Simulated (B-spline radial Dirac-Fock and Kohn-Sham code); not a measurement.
**How the binding energies of Th⁶⁵⁺ add up**

System: thorium as Th⁶⁵⁺, configuration 1s2 2s2 2p6 3s2 3p6 3d7; nuclear rms radius 5.7848 fm (A = 232).

The run's input, task.json:

```json
{"items": [{
  "Z": 90,
  "q": 65,
  "cfg": [[1, 0, 2], [2, 0, 2], [2, 1, 6], [3, 0, 2], [3, 1, 6], [3, 2, 7]],
  "A": 232,
  "rrms": 5.7848,
  "do": ["binding"]
}]}
```

Run with: `python xray_run.py task.json out`

Model: ΔSCF Dirac-Fock with Breit, self-energy and vacuum polarisation, finite nucleus, configuration average. Program: a radial finite-basis atomic code. The model has no electron correlation. Energies are counted from the vacuum level.

All terms are in eV, carry their sign (relaxation lowers the binding energy) and add up to the binding energy; ⟨r⟩ is the mean radius of the orbital in the initial state.

| subshell | −ε (Koopmans) | relaxation | Gaunt | retardation | QED | binding energy | ⟨r⟩ (bohr) |
| --- | --- | --- | --- | --- | --- | --- | --- |
| K | 114993.3 | -51.94 | -489.90 | 46.62 | -237.24 | 114260.9 | 0.014 |
| L1 | 25071.0 | -16.74 | -60.06 | 4.57 | -39.19 | 24959.6 | 0.058 |
| L2 | 24322.1 | -21.08 | -99.67 | 9.25 | -2.91 | 24207.7 | 0.047 |
| L3 | 20854.0 | -16.78 | -63.86 | 14.74 | -5.22 | 20782.8 | 0.057 |
| M1 | 9305.6 | -2.48 | -14.09 | 1.27 | -9.97 | 9280.4 | 0.147 |
| M2 | 8983.4 | -3.12 | -22.80 | 2.05 | -1.17 | 8958.3 | 0.138 |
| M3 | 8119.0 | -2.31 | -14.68 | 3.63 | -1.65 | 8104.0 | 0.154 |
| M4,5 | 7559.0 | -3.23 | -8.98 | 1.38 | 0.20 | 7548.4 | 0.137 |

For the deepest level, K (1s), the Breit terms make up -0.388 % of the binding energy, QED -0.208 % and orbital relaxation -0.045 %.

Spin-orbit splittings: 2p 3424.9 eV, 3p 854.4 eV.

Going to the tabulated ground configuration of the next ion removes an electron from M4,5 (3d), computed at 7548.4 eV. NIST lists 7480 ± 30 eV as the ionisation energy of this species (theoretical), -68.36 eV from the computed value. Where a p, d or f shell is open in either ion the computed value averages over both j values and all terms, while the table refers to the lowest levels; that difference holds spin-orbit splitting (largest in heavy or highly charged ions), term energies where several electrons share open shells, and correlation, and it can reach 10 % or more.
